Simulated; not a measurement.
Basis-set series for C3H11AlFN, SMILES `C[NH2+][Al-]([CH3])([CH3])[F]`. Charge 0, multiplicity 1. The geometry is a stationary point of PBE0-D4/def2-TZVP. It is one conformer, not always the lowest.

```csv
functional,basis,functions,energy (Eh),HOMO (eV),LUMO (eV)
PBE0-D4,def2-SVP,143,-517.39169,-6.88,0.69
PBE0-D4,def2-QZVPP,685,-517.82417,-7.00,-0.22
ωB97M-V,def2-SVP,143,-517.65232,-9.13,2.27
ωB97M-V,def2-QZVPP,685,-518.09760,-9.25,0.90
```

(1) Give the rows for def2-TZVPP. (Estimate.)

## Answers

(1) The program gave:
| functional | basis | functions | energy (Eh) | HOMO (eV) | LUMO (eV) |
| --- | --- | --- | --- | --- | --- |
| PBE0-D4 | def2-TZVPP | 351 | -517.79997 | -6.98 | 0.13 |
| ωB97M-V | def2-TZVPP | 351 | -518.07446 | -9.23 | 1.53 |

Positive LUMOs are unbound and depend on the basis.

Wall-clock times of runs on this molecule (17 atoms): PBE0-D4/def2-SVP single point, 1.6 s; PBE0-D4/def2-TZVP relaxation, 41 s. They ran on 4 threads of Arm Neoverse V2. The hosts were shared with other jobs. The program was a development build.
